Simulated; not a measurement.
Consider the ligand exchange at a Ti–O bond: `FC(F)(F)C[O][Ti]([Cl])([Cl])[Cl]` + `CC(C)N` → `CC(C)[NH][Ti]([Cl])([Cl])[Cl]` + `OCC(F)(F)F`.

Isolated molecules relaxed with PBE0-D4/def2-TZVP; ΔE leaves out vibrations. CBS: MP2 limit from def2 TZ/QZ plus the TZ coupled-cluster correction, frozen cores. DFT in def2-TZVPP. For Ti outer-core shells are correlated without core-valence functions, which leaves a few kJ/mol of doubt a bond. Scalar relativity is left out up to krypton. One conformer a species, not always the lowest.

`FC(F)(F)C[O][Ti]([Cl])([Cl])[Cl]`:

```xyz
12

F     1.437    0.446    1.591
C     0.296   -0.228    1.733
F     0.407   -1.016    2.806
F    -0.675    0.655    1.962
C    -0.003   -1.083    0.514
O    -0.125   -0.298   -0.614
Ti   -0.261    0.882   -1.883
Cl   -2.285    0.805   -2.692
Cl    1.189    0.406   -3.441
Cl    0.139    2.856   -1.066
H    -0.934   -1.627    0.700
H     0.815   -1.799    0.391
```

`CC(C)N`:

Z-matrix (Å, degrees):
```
C
C 1 1.517
H 1 1.094 2 111.2
H 1 1.093 2 110.1 3 119.6
H 1 1.092 2 111.0 3 -119.9
C 2 1.517 1 111.4 3 179.9
N 2 1.458 1 108.8 3 -60.1
H 2 1.104 1 107.8 3 61.7
H 6 1.094 2 111.2 1 -179.8
H 6 1.092 2 111.0 1 -59.9
H 6 1.093 2 110.1 1 60.5
H 7 1.013 2 110.6 1 60.0
H 7 1.013 2 110.6 1 178.4
```

`CC(C)[NH][Ti]([Cl])([Cl])[Cl]`:

Z-matrix (Å, degrees):
```
Ti
Cl 1 2.187
N 1 1.831 2 105.8
Cl 1 2.198 2 111.8 3 -119.3
Cl 1 2.198 2 111.7 3 117.8
C 1 3.048 2 125.2 3 2.1
H 1 2.407 2 82.7 3 0.6
C 6 1.522 1 117.1 2 72.9
C 6 1.517 1 86.5 2 -174.4
H 6 1.099 1 121.9 2 -65.1
H 8 1.092 6 110.4 1 156.9
H 8 1.093 6 110.2 1 37.0
H 8 1.093 6 111.4 1 -83.2
H 9 1.093 6 110.9 1 -57.9
H 9 1.091 6 109.8 1 -177.0
H 9 1.091 6 111.4 1 63.2
```

`OCC(F)(F)F`:

```xyz
9

O    -0.692   -0.517   -1.366
C     0.167   -0.635   -0.274
C    -0.007    0.496    0.718
F    -1.230    0.533    1.244
F     0.210    1.684    0.126
F     0.870    0.378    1.721
H    -0.472    0.285   -1.849
H    -0.072   -1.568    0.238
H     1.227   -0.656   -0.558
```

Problem. Is it downhill or uphill in electronic energy at CCSD(T)/CBS, and by how much? (Estimate.)

Solution. The program gave: Uphill: ΔE = +8.2 kcal/mol.

Problem. What do these levels give: B97M-V, CAM-B3LYP-D4, r2SCANh, LC-ωPBE, MP2/def2-SVP, HF/CBS(def2)? (Best estimate.)

Solution. The calculation gave: B97M-V 11.9, CAM-B3LYP-D4 11.6, r2SCANh 11.2, LC-ωPBE 11.6, MP2/def2-SVP 8.8, HF/CBS(def2) 14.6 kcal/mol.

Largest T1 diagnostic among the species: 0.022, so the coupled-cluster value is less sure than usual.

From BLYP to BHLYP (50 % exact exchange), in def2-TZVPP and without D4, ΔE moves by −0.8 kcal/mol. At CCSD(T), def2-SVP lies +1.6 kcal/mol from the extrapolated value and def2-TZVPP +1.2 kcal/mol.

Wall-clock times of runs on species here (9 to 16 atoms): LC-wPBE/def2-TZVPP single point (4 runs), 0.75 to 20 s each on 4 to 5 threads, plus one NVIDIA H100 GPU for 2 of the runs; CAM-B3LYP-D4/def2-TZVPP single point (4 runs), 0.95 to 16 s each on 4 to 5 threads, plus one NVIDIA H100 GPU for 2 of the runs; B97M-V/def2-TZVPP single point (4 runs), 2 to 16 s each on 4 to 5 threads, plus one NVIDIA H100 GPU for 2 of the runs; PBE0-D4/def2-TZVP vibrational analysis (4 runs), 39 s to 4.6 min each on 4 to 5 threads, plus one NVIDIA H100 GPU for 2 of the runs. They ran on various AMD EPYC and Arm Neoverse processors. The hosts and some GPUs were shared with other jobs. The program was a development build.
